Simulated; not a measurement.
Exchange energies: the exact (Fock) value of the Kohn-Sham orbitals and density-functional approximations, as 100 (|E| - |E exact|)/|E exact|, negative where the magnitude is too small. Species: Ag32+ [Ne] 3s2 3p3; At2+ [Hg] 6p3; Fr+ [Rn]; Mo+ [Kr] 4d5; O+ [He] 2s2 2p3. All-electron calculation, non-relativistic Kohn-Sham, r2SCAN, spin-polarised, spherical densities, point nucleus; meta-GGA in the generalised Kohn-Sham scheme. Program: a radial shooting solver on a logarithmic mesh with Libxc functionals. Every spin shell is full or empty, so the densities are truly spherical. Functionals are evaluated on that one density, not self-consistently.

functional          Ag32+      At2+       Fr+       Mo+        O+
exact (hartree)  -90.0076  -379.824  -394.297  -119.755  -7.90295
LDA                 -7.04     -3.75     -3.72     -5.23    -10.43
B88                 +0.07     +0.02     +0.01     +0.02     -0.17
PBEsol              -3.10     -1.80     -1.79     -2.42     -4.45
revPBE              -0.13     -0.30     -0.31     -0.28     -0.03
RPBE                -0.02     -0.27     -0.28     -0.22     +0.21
WC                  -1.33     -0.65     -0.65     -0.94     -2.38
G96                 +0.29     +0.43     +0.42     +0.32     -0.11
TPSS                +0.10     -0.48     -0.49     -0.21     +0.31
SCAN                +0.23     +0.02     +0.01     +0.21     +0.06
r2SCAN              -0.09     -0.21     -0.23     -0.06     -0.07
TASK                -2.89     -1.80     -1.79     -2.34     -2.56

Cost: 5 timed runs behind this took 0.09 to 0.3 s of wall time each (median 0.19 s), on one thread (processor not recorded).
